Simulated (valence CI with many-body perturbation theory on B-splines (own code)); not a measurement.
The numbers below are computed, except where a source is named.
**Hyperfine factors and g values of Cf33+**

Level of theory: valence CI with perturbative core correlation (CI+MBPT): five valence electrons over a frozen Dirac-Fock core [Kr] 4d10 4f14, a basis of 11 s, 11 p, 10 d, 8 f, 5 g, 2 h functions for each j, with the one-electron correlation potential Σ1 (screened to all orders), the two-electron term Σ2, the three-electron term Σ3, Breit, model QED; selected single and double excitations, second order for the rest, scaled by the run's own slope (own B-spline code, finite nucleus).

The last digits are not significant, and no measured levels were compared; by estimate large intervals hold to a few tenths of a per cent, small ones and those within an open d or f shell to about a per cent. Among the levels kept, up to 260 cm⁻¹ of a level comes from second order outside the variational space, and about a tenth of that is noise between levels of different J, which matters for small intervals. The list stops below the first excitations out of the core.

A/g_I is the dipole constant over the nuclear g factor μ/I (μ in nuclear magnetons, uniformly magnetised nucleus), B/Q the quadrupole constant per barn. Both hold the static response of the core; the bare values leave it out. Large factors of s and p1/2 electrons are usually good to 5 to 10 %; those of open d and f shells near neutrality can be off by tens of per cent, and small factors of p3/2, d and f electrons come from cancelling terms and can be off by a factor of two or in sign, in half-filled shells by more. B is blank for J = 1/2, where it vanishes, and for nearly pure S terms. Energies count from the lowest level.

Levels are named by their leading jj configuration (3d3/2^4 stands for four electrons in 3d with j = 3/2), which in mixed levels can hold well under half, so a name can repeat and another be missing.

```
                     Level  E (cm⁻¹)      g  A/g_I (MHz)  A/g_I bare  B/Q (MHz/b)  B/Q bare
(5s^2 5p1/2^2 5p3/2) J=3/2         0  1.351        40000       36600        89700     85300
(5s^2 5p1/2 5p3/2^2) J=3/2    823850  1.462       -93800      -92500         8610      8240
(5s^2 5p1/2 5p3/2^2) J=5/2    853410  1.197       176000      168000         38.9      67.9
(5s^2 5p1/2 5p3/2^2) J=1/2    891840  0.661       717000      690000                       
(5s^2 5p1/2^2 5d3/2) J=3/2    994080  0.788        19600       18700        15300     13600
(5s^2 5p1/2^2 5d5/2) J=5/2   1182600  1.209        13100       12400         7880      6230
(5s 5p1/2^2 5p3/2^2) J=5/2   1470100  1.470       423000      405000        24800     23700
(5s 5p1/2^2 5p3/2^2) J=1/2   1551300  2.066      1960000     1890000                       
(5s 5p1/2^2 5p3/2^2) J=3/2   1559000  1.184      -334000     -323000       -17000    -16400
      (5s^2 5p3/2^3) J=3/2   1721500  1.315        41600       38400       -98700    -93900
```

Cost: the run behind this took 2 min on one thread of Arm Neoverse V2. The host was shared with other jobs.
